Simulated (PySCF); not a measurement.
PySCF input (TPSSh/def2-TZVPD):

```python
from pyscf import gto, scf, dft

mol = gto.M(
    atom='''
    Sr   -0.08053828   -0.54825205   -0.21537451
    Cl    1.80220743    1.00554733   -1.39944353
    Cl   -1.62218068    0.21995724    1.88086892
    ''',
    basis='def2-tzvpd',
    ecp='def2-tzvp',
    charge=-1,
    spin=1,
    verbose=4,
)

mf = dft.UKS(mol, xc='tpssh').density_fit(auxbasis='def2-universal-jkfit')
mf.grids.level = 3
mf.conv_tol = 1e-9
mf.max_cycle = 100
mf.max_memory = 1500
mf.kernel()
if not mf.converged:
    mf = mf.newton()
    mf.kernel(mf.make_rdm1())
for _ in range(2):
    mo, _, stable, _ = mf.stability(return_status=True)
    if stable:
        break
    mf.kernel(mf.make_rdm1(mo, mf.mo_occ))
mf.analyze()
```

Output:

```
ECP def2-tzvp not found for  Cl
PySCF version 2.14.0

[INPUT] verbose = 4
[INPUT] num. atoms = 3
[INPUT] num. electrons = 45
[INPUT] charge = -1
[INPUT] spin (= nelec alpha-beta = 2S) = 1
[INPUT] symmetry False subgroup None
[INPUT] Mole.unit = angstrom
[INPUT] Symbol           X                Y                Z      unit          X                Y                Z       unit  Magmom
[INPUT]  1 Sr    -0.080538280000  -0.548252050000  -0.215374510000 AA   -0.152195291744  -1.036046221731  -0.406998838112 Bohr   0.0
[INPUT]  2 Cl     1.802207430000   1.005547330000  -1.399443530000 AA    3.405678462356   1.900209058988  -2.644564998495 Bohr   0.0
[INPUT]  3 Cl    -1.622180680000   0.219957240000   1.880868920000 AA   -3.065477209761   0.415658942715   3.554327135006 Bohr   0.0

nuclear repulsion = 98.1314787129575
number of shells = 45
number of NR pGTOs = 197
number of NR cGTOs = 125
basis = def2-tzvpd
ecp = def2-tzvp

******** <class 'pyscf.df.df_jk.DFUKS'> ********
method = DFUKS
initial guess = minao
damping factor = 0
level_shift factor = 0
DIIS = <class 'pyscf.scf.diis.CDIIS'>
diis_start_cycle = 1
diis_space = 8
diis_damp = 0
SCF conv_tol = 1e-09
SCF conv_tol_grad = None
SCF max_cycles = 100
direct_scf = False
number electrons alpha = 23  beta = 22
XC library pyscf.dft.libxc version 7.1.2
    S. Lehtola, C. Steigemann, M. J. T. Oliveira, and M. A. L. Marques,  SoftwareX 7, 1–5 (2018)
XC functionals = tpssh
    V. N. Staroverov, G. E. Scuseria, J. Tao, and J. P. Perdew,  J. Chem. Phys. 119, 12129 (2003)
radial grids:
    Treutler-Ahlrichs [JCP 102, 346 (1995); DOI:10.1063/1.469408] (M4) radial grids

becke partition: Becke, JCP 88, 2547 (1988); DOI:10.1063/1.454033
pruning grids: <function nwchem_prune>
grids dens level: 3
symmetrized grids: False
atomic radii adjust function: <function treutler_atomic_radii_adjust>
small_rho_cutoff = 0
Set gradient conv threshold to 3.16228e-05
tot grids = 59672
******** <class 'pyscf.df.df.DF'> ********
auxbasis = def2-universal-jkfit
init E= -949.568932218795
  alpha nocc = 23  HOMO = -0.249482307123363  LUMO = -0.219860967746862
  beta  nocc = 22  HOMO = -0.462607746065895  LUMO = -0.249482307123363

WARN: HOMO -0.249482307123363 >= LUMO -0.249482307123363

cycle= 1 E= -951.208738897086  delta_E= -1.64  |g|= 0.456  |ddm|= 1.79
[...]
  beta  nocc = 22  HOMO = -0.121815908019984  LUMO = 0.0330136315059344
  HOMO = 0.0145137595175  LUMO = 0.0330136315059  gap/eV = 0.50341
Extra cycle  E= -951.383364290633  delta_E= -2.27e-11  |g|= 6.12e-06  |ddm|= 2.48e-05
converged SCF energy = -951.383364290633  <S^2> = 0.75004863  2S+1 = 2.0000486
uhf_internal: lowest eigs of H = [0.09836684 0.10658422 0.12149973]
<class 'pyscf.df.df_jk.DFUKS'> wavefunction is stable in the internal stability analysis
**** SCF Summaries ****
Total Energy =                        -951.383364290632699
Nuclear Repulsion Energy =              98.131478712957488
One-electron Energy =                -1526.291794619022767
Two-electron Energy =                  476.776951615432665
Two-electron Coulomb Energy =          537.896442240463671
DFT Exchange-Correlation Energy =      -61.119490625031005
HOMO-LUMO gap [eV] =                     0.503407157999218
**** MO energy ****
                             alpha | beta                alpha | beta
MO #1   energy= -101.163081668838  | -101.162998695419  occ= 1 | 1
MO #2   energy= -101.163064493459  | -101.162981490211  occ= 1 | 1
MO #3   energy= -9.16526370467823  | -9.16518317518126  occ= 1 | 1
MO #4   energy= -9.16524040815069  | -9.1651598419699   occ= 1 | 1
MO #5   energy= -6.90741184944135  | -6.90721777218642  occ= 1 | 1
MO #6   energy= -6.9073626486095   | -6.90716754597849  occ= 1 | 1
MO #7   energy= -6.90697851709299  | -6.90693430183155  occ= 1 | 1
MO #8   energy= -6.90696362444816  | -6.9069193602599   occ= 1 | 1
MO #9   energy= -6.90684183161786  | -6.90677822359962  occ= 1 | 1
MO #10  energy= -6.9068380985802   | -6.90677546528902  occ= 1 | 1
MO #11  energy= -1.41736909128103  | -1.41489238320577  occ= 1 | 1
MO #12  energy= -0.721789597965728 | -0.71917059537152  occ= 1 | 1
MO #13  energy= -0.718685450924011 | -0.715839947304146 occ= 1 | 1
MO #14  energy= -0.718487074021704 | -0.715826436932405 occ= 1 | 1
MO #15  energy= -0.575097227142125 | -0.574579544670198 occ= 1 | 1
MO #16  energy= -0.569388870716779 | -0.568768238148902 occ= 1 | 1
MO #17  energy= -0.146741479618515 | -0.145890603010475 occ= 1 | 1
MO #18  energy= -0.135170313725667 | -0.134284639341027 occ= 1 | 1
MO #19  energy= -0.126259542347911 | -0.126031837236372 occ= 1 | 1
MO #20  energy= -0.125707720130727 | -0.125477853556904 occ= 1 | 1
MO #21  energy= -0.124710882512443 | -0.124472440392526 occ= 1 | 1
MO #22  energy= -0.122113625970221 | -0.121815908019984 occ= 1 | 1
MO #23  energy= 0.0145137595174506 | 0.0330136315059344 occ= 1 | 0
MO #24  energy= 0.0754587085078407 | 0.0801621411663539 occ= 0 | 0
MO #25  energy= 0.0905964184922427 | 0.093709973821215  occ= 0 | 0
MO #26  energy= 0.102956497696803  | 0.104831947705826  occ= 0 | 0
MO #27  energy= 0.124529568061164  | 0.126746467868753  occ= 0 | 0
MO #28  energy= 0.128881662420197  | 0.132018579614336  occ= 0 | 0
MO #29  energy= 0.13479777692387   | 0.135690540837312  occ= 0 | 0
MO #30  energy= 0.141286913205612  | 0.142767050637062  occ= 0 | 0
MO #31  energy= 0.142294880535117  | 0.149425981753435  occ= 0 | 0
MO #32  energy= 0.1691127152277    | 0.174706929420858  occ= 0 | 0
MO #33  energy= 0.177041766849029  | 0.17831040706713   occ= 0 | 0
MO #34  energy= 0.18407750314767   | 0.184693398715496  occ= 0 | 0
MO #35  energy= 0.185901712880874  | 0.188364924536709  occ= 0 | 0
MO #36  energy= 0.186030732098574  | 0.19180815434257   occ= 0 | 0
MO #37  energy= 0.193913651029833  | 0.194363882682419  occ= 0 | 0
MO #38  energy= 0.205174591961587  | 0.20723031784785   occ= 0 | 0
MO #39  energy= 0.208905856216374  | 0.213580496882407  occ= 0 | 0
MO #40  energy= 0.211885198619198  | 0.217328378849719  occ= 0 | 0
MO #41  energy= 0.220940453205793  | 0.219503904669795  occ= 0 | 0
MO #42  energy= 0.224240655267574  | 0.226207087149112  occ= 0 | 0
MO #43  energy= 0.225420027411768  | 0.232468750936699  occ= 0 | 0
MO #44  energy= 0.249373759071609  | 0.244411921025825  occ= 0 | 0
MO #45  energy= 0.27019273738733   | 0.273588394857291  occ= 0 | 0
MO #46  energy= 0.29644417027471   | 0.299418474342057  occ= 0 | 0
MO #47  energy= 0.332503726986919  | 0.331912263074506  occ= 0 | 0
MO #48  energy= 0.333695131913617  | 0.332507889478643  occ= 0 | 0
MO #49  energy= 0.335860475759395  | 0.333869429139818  occ= 0 | 0
MO #50  energy= 0.342314242578939  | 0.341846558762465  occ= 0 | 0
MO #51  energy= 0.358096066066702  | 0.358126237764992  occ= 0 | 0
MO #52  energy= 0.380379792235624  | 0.380751455631819  occ= 0 | 0
MO #53  energy= 0.386535824001416  | 0.38691754324138   occ= 0 | 0
MO #54  energy= 0.399608409296558  | 0.400376463165174  occ= 0 | 0
MO #55  energy= 0.406669866498524  | 0.407508655876453  occ= 0 | 0
MO #56  energy= 0.410430648542771  | 0.409766217965018  occ= 0 | 0
MO #57  energy= 0.420205645711846  | 0.420119385307097  occ= 0 | 0
MO #58  energy= 0.438146133948703  | 0.438728137150063  occ= 0 | 0
MO #59  energy= 0.623237744790178  | 0.624403940129954  occ= 0 | 0
MO #60  energy= 0.627999947460335  | 0.628713270980909  occ= 0 | 0
MO #61  energy= 0.634336145217751  | 0.635882482400187  occ= 0 | 0
MO #62  energy= 0.646750307948478  | 0.648100933988401  occ= 0 | 0
MO #63  energy= 0.698991134451293  | 0.699781334469164  occ= 0 | 0
MO #64  energy= 0.708035772421407  | 0.707133186555839  occ= 0 | 0
MO #65  energy= 0.742797692627932  | 0.74147220752813   occ= 0 | 0
MO #66  energy= 0.751726259641016  | 0.751348125104995  occ= 0 | 0
MO #67  energy= 0.755787097654165  | 0.754398373446964  occ= 0 | 0
MO #68  energy= 0.762524114609847  | 0.761679457442457  occ= 0 | 0
MO #69  energy= 0.767794642932822  | 0.764652036516329  occ= 0 | 0
MO #70  energy= 0.77334590736347   | 0.772393635246147  occ= 0 | 0
MO #71  energy= 0.783754410635704  | 0.783804523767743  occ= 0 | 0
MO #72  energy= 0.78947531358991   | 0.789370743214428  occ= 0 | 0
MO #73  energy= 0.791255318337952  | 0.789562456389961  occ= 0 | 0
MO #74  energy= 0.791721914463824  | 0.791722272825448  occ= 0 | 0
MO #75  energy= 0.810487981883401  | 0.811213065676132  occ= 0 | 0
MO #76  energy= 0.811109388597251  | 0.811297859319389  occ= 0 | 0
MO #77  energy= 0.83068855453964   | 0.828118471384162  occ= 0 | 0
MO #78  energy= 0.853761843033289  | 0.851424481741702  occ= 0 | 0
MO #79  energy= 0.879755774907121  | 0.880007164791238  occ= 0 | 0
MO #80  energy= 0.987941492526935  | 0.985936469247767  occ= 0 | 0
MO #81  energy= 1.01467743325018   | 1.01040832139742   occ= 0 | 0
MO #82  energy= 1.06140871012382   | 1.06215668973604   occ= 0 | 0
MO #83  energy= 1.06787587981422   | 1.06776472378592   occ= 0 | 0
MO #84  energy= 1.21262248224511   | 1.212307083489     occ= 0 | 0
MO #85  energy= 1.31072707852313   | 1.31117662725089   occ= 0 | 0
MO #86  energy= 2.0941816096319    | 2.09400566747588   occ= 0 | 0
MO #87  energy= 2.09656780811759   | 2.0964942480696    occ= 0 | 0
MO #88  energy= 2.09851498276595   | 2.09844533399801   occ= 0 | 0
MO #89  energy= 2.10168923593971   | 2.10160299022924   occ= 0 | 0
MO #90  energy= 2.11964174847947   | 2.1197906733458    occ= 0 | 0
MO #91  energy= 2.12598483003431   | 2.12608924459754   occ= 0 | 0
MO #92  energy= 2.13313453273973   | 2.13330958020141   occ= 0 | 0
MO #93  energy= 2.13533150767339   | 2.13525490770861   occ= 0 | 0
MO #94  energy= 2.15398122641105   | 2.15442049957977   occ= 0 | 0
MO #95  energy= 2.18119355507546   | 2.18165031613755   occ= 0 | 0
MO #96  energy= 2.2753236211583    | 2.27563113351067   occ= 0 | 0
MO #97  energy= 2.27688332996036   | 2.27726480836538   occ= 0 | 0
MO #98  energy= 2.27761157391267   | 2.27794338792281   occ= 0 | 0
MO #99  energy= 2.28142785451829   | 2.28173809617299   occ= 0 | 0
MO #100 energy= 2.283354485991     | 2.2834733070909    occ= 0 | 0
MO #101 energy= 2.28343918117597   | 2.28355705999084   occ= 0 | 0
MO #102 energy= 2.28344963139282   | 2.28356974309479   occ= 0 | 0
MO #103 energy= 2.28349935277365   | 2.28362345329956   occ= 0 | 0
MO #104 energy= 2.29010006350267   | 2.29048870217514   occ= 0 | 0
[...]
```
